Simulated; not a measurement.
Initial-state core-level shifts of the uranium ion U3+ when its valence configuration changes from [Rn] 5f3. All-electron calculation, non-relativistic Kohn-Sham, PBE, spin-polarised, spherical densities, point nucleus; open shells are filled with parallel spins first (spin-orbit coupling, left out, can overturn this in heavy ions); relativity is left out, which matters for an element this heavy. Program: a radial shooting solver on a logarithmic mesh with Libxc functionals. Shifts are changes of the shell-averaged eigenvalues in eV (positive: less bound); the change of the density at the nucleus, which sets a Mossbauer isomer shift, is in e/bohr^3, on a base of 5.621e+05.

valence           2p       3s       3p       5d  density at nucleus
5f2.5 7p0.5   -4.837   -5.031   -5.026   -4.541               +6.20
5f2 6d1       -6.043   -6.485   -6.475   -5.523               +9.62
5f1 7p2      -20.115  -20.968  -20.950  -18.571              +26.79
6d1 7p2      -26.878  -28.275  -28.246  -24.437              +37.75
6d1 7s1 7p1  -26.160  -27.548  -27.519  -23.726              +59.46
5f1 7s2      -18.722  -19.557  -19.540  -17.190              +67.27
5f2 7s1       -9.051   -9.447   -9.438   -8.406              +31.23
5f2 7p1       -9.813  -10.214  -10.205   -9.163              +12.74
5f1 6d1 7p1  -16.234  -17.131  -17.111  -14.880              +23.10

Timing: 10 timed runs behind this needed 0.24 to 0.26 s of wall time each (median 0.25 s), on one thread (processor not recorded).
